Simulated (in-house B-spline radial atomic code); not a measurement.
Spin-orbit splittings of orbital energies (j = l + 1/2 less j = l - 1/2) and ratios of mean radii (lower j over upper j) along the 83-electron series, configuration [Xe] 4f14 5d10 6s2 6p3. Computed with a B-spline radial code for spherical atoms: Dirac-Hartree-Fock, average of the configuration, finite nuclei.

| ion | Z | splitting of 6p (eV) | radius ratio of 6p | splitting of 4d (eV) | radius ratio of 4d | splitting of 4f (eV) | radius ratio of 4f |
| --- | --- | --- | --- | --- | --- | --- | --- |
| Bi | 83 | 2.1036 | 0.87257 | 24.821 | 0.97464 | 5.6784 | 0.98656 |
| Po+ | 84 | ? | ? | ? | ? | ? | ? |
| At2+ | 85 | 3.9399 | 0.90417 | 28.303 | 0.97376 | 6.6802 | 0.98635 |
| Rn3+ | 86 | ? | ? | ? | ? | ? | ? |
| Fr4+ | 87 | 6.1359 | 0.91277 | 32.163 | 0.97284 | 7.8059 | 0.98608 |
| Ra5+ | 88 | 7.3803 | 0.91481 | 34.244 | 0.97237 | 8.4181 | 0.98593 |
| Ac6+ | 89 | ? | ? | ? | ? | ? | ? |
| Th7+ | 90 | 10.192 | 0.91679 | 38.725 | 0.97141 | 9.7475 | 0.98558 |
| Pa8+ | 91 | 11.772 | 0.91711 | 41.132 | 0.97091 | 10.467 | 0.98539 |
| U9+ | 92 | 13.476 | 0.91711 | 43.656 | 0.97041 | 11.225 | 0.98519 |

**Question.** Fill in the row of Po+.

**Answer.** splitting of 6p (eV): 2.9778; radius ratio of 6p: 0.89452; splitting of 4d (eV): 26.516; radius ratio of 4d: 0.9742; splitting of 4f (eV): 6.1645; radius ratio of 4f: 0.98646.

**Question.** Fill in the row of Rn3+.

**Answer.** splitting of 6p (eV): 4.9909; radius ratio of 6p: 0.90951; splitting of 4d (eV): 30.184; radius ratio of 4d: 0.9733; splitting of 4f (eV): 7.227; radius ratio of 4f: 0.98623.

**Question.** Fill in the row of Ac6+.

**Answer.** splitting of 6p (eV): 8.7303; radius ratio of 6p: 0.91607; splitting of 4d (eV): 36.43; radius ratio of 4d: 0.97189; splitting of 4f (eV): 9.0649; radius ratio of 4f: 0.98576.

**Question.** With what power of Z does the column «splitting of 4f (eV)» change over this range?

**Answer.** A fit of the logarithm of its size against log Z from Z = 83 to 92 has slope 6.62. An unscreened hydrogenic electron would give 4 at low Z; screening and relativity both raise the apparent power.

Timing: 10 timed runs behind this took 1.5 to 2 s of wall time each (median 1.7 s), on one thread (processor not recorded).
